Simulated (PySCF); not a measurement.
CBrF₃, SMILES FC(F)(F)Br.

Geometry optimised at B3LYP-D3(BJ)/def2-SVP.

Two levels are set side by side: PBE/def2-TZVP (PySCF) and HF/def2-TZVP (PySCF). Same geometry, gas phase. Differences are taken from unrounded values.

```tsv
quantity	HF
orbital gap (eV)	15.35
highest occupied level (eV)	-12.42
lowest empty level (eV)	2.93
dipole moment (D)	0.59
mean polarisability (bohr³)	31.7
```

What does PBE give, and how far is it from HF? (Estimate from the structure and the level; the computed values follow.)


| quantity | PBE | PBE minus HF |
|---|---|---|
| orbital gap (eV) | 5.70 | -9.65 |
| highest occupied level (eV) | -7.74 | 4.68 |
| lowest empty level (eV) | -2.04 | -4.97 |
| dipole moment (D) | 0.19 | -0.40 |
| mean polarisability (bohr³) | 35.2 | 3.5 |

Without exact exchange PBE keeps part of each electron's self-repulsion, which lifts occupied levels and narrows the gap. PBE's more diffuse valence density responds more strongly to a field. Differences between two approximate levels are no errors against the true value.

Rough cost on one machine, each run with all the roots and properties that it gave: HF against PBE about 1/3.
